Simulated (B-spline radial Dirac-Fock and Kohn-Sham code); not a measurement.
Electron momentum distribution of Es²⁸⁺: Compton profiles

System: einsteinium as Es²⁸⁺ in the configuration [Xe] 4f14 5d3.

The run's input, task.json:

```json
{"items": [{
  "Z": 99,
  "q": 28,
  "cfg": [[1, 0, 2], [2, 0, 2], [2, 1, 6], [3, 0, 2], [3, 1, 6], [3, 2, 10], [4, 0, 2], [4, 1, 6], [4, 2, 10], [4, 3, 14], [5, 0, 2], [5, 1, 6], [5, 2, 3]],
  "A": 252,
  "rrms": 5.8505,
  "do": ["scatter"],
  "s": [0.0, 0.05, 0.1, 0.15, 0.2, 0.25, 0.3, 0.35, 0.4, 0.45, 0.5, 0.6, 0.7, 0.8, 0.9, 1.0, 1.1, 1.2, 1.4, 1.6, 1.8, 2.0, 2.5, 3.0, 3.5, 4.0, 5.0, 6.0],
  "pz": [0, 0.1, 0.2, 0.3, 0.4, 0.5, 0.6, 0.8, 1.0, 1.2, 1.4, 1.6, 1.8, 2.0, 2.5, 3.0, 4.0, 5.0, 7.0, 10.0, 15.0, 20.0, 30.0, 40.0, 60.0, 100.0],
  "hv_scatter": [1000, 2000, 8047.8, 20000, 100000, 200000, 500000, 1000000]
}]}
```

Run with: `python xray_run.py task.json out`

Calculated with a radial finite-basis atomic code, using the impulse approximation on Dirac-Fock orbitals of the configuration average with a finite nucleus. pz is in atomic units of momentum; subshell profiles are per electron, for a selection of subshells; open shells are spread over both j values by their weights.

```
 pz   J total   J 4f5/2   J 5s1/2   J 5d5/2
  0     3.818    0.0403     0.184     0.105
0.3     3.810    0.0403     0.181     0.105
0.4     3.804    0.0403     0.178     0.105
0.5     3.796    0.0403     0.175     0.105
0.6     3.786    0.0403     0.171     0.105
0.8     3.761    0.0403     0.162     0.105
  1     3.729    0.0403     0.151     0.105
1.2     3.688    0.0403     0.138     0.105
1.4     3.639    0.0403     0.125     0.104
1.6     3.582    0.0403     0.111     0.104
1.8     3.518    0.0403    0.0980     0.103
  2     3.446    0.0403    0.0851     0.102
2.5     3.241    0.0403    0.0577    0.0960
  3     3.014    0.0403    0.0390    0.0860
  4     2.579    0.0401    0.0249    0.0567
  5     2.243    0.0396    0.0241    0.0289
  7     1.772    0.0362    0.0153   0.00822
 10     1.167    0.0258   0.00377   0.00659
 15    0.5961   0.00991   0.00252   0.00124
 20    0.3461   0.00314  0.000631  0.000592
 30    0.1419  0.000311  0.000307  0.000362
 40   0.06971  3.86e-05  0.000131  0.000114
 60   0.02338  1.24e-06  1.24e-05  1.00e-05
100  0.005794    < 1e-6  8.00e-06    < 1e-6
```

J(0) = 3.818. The 5p3/2 subshell gives the largest part, 14 %.

Mean momentum ⟨p⟩ by subshell (a.u.): 1s1/2 129, 2s1/2 45.8, 2p1/2 59.0, 2p3/2 45.1, 3s1/2 22.4, 3p1/2 26.6, 3p3/2 22.4, 3d3/2 26.9, 3d5/2 25.8, 4s1/2 12.1, 4p1/2 13.7, 4p3/2 12.0, 4d3/2 13.5, 4d5/2 13.1, 4f5/2 14.5, 4f7/2 14.3, 5s1/2 6.77, 5p1/2 7.36, 5p3/2 6.70, 5d3/2 7.22, 5d5/2 7.05.
